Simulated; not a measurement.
Results of a calculation; reference values are marked as such.
Task: The meitnerium ion Mt4+, [Rn] 5f14 6d5. Code: a radial shooting solver on a logarithmic mesh with Libxc functionals. Model: non-relativistic Kohn-Sham, r2SCAN, spin-polarised, spherical densities, point nucleus; meta-GGA in the generalised Kohn-Sham scheme. Every spin shell is full or empty, so the densities are truly spherical. Functionals are evaluated on that one density, not self-consistently. Rank these exchange functionals by their error against the exact value of the orbitals, and give that value: LDA, B88, PW86, OPTX, B86b, G96, EV93, SCAN, r2SCAN.

Result: Exact: -568.800 hartree. From best to worst, with 100 (|E| - |E exact|)/|E exact| (equal figures are ties): B88 +0.01, SCAN -0.05, B86b -0.06, r2SCAN -0.27, G96 +0.44, PW86 -0.52, EV93 -0.61, OPTX +2.22, LDA -3.34.

Time and hardware: the calculation behind this took 0.46 s of wall time on one thread (processor not recorded).
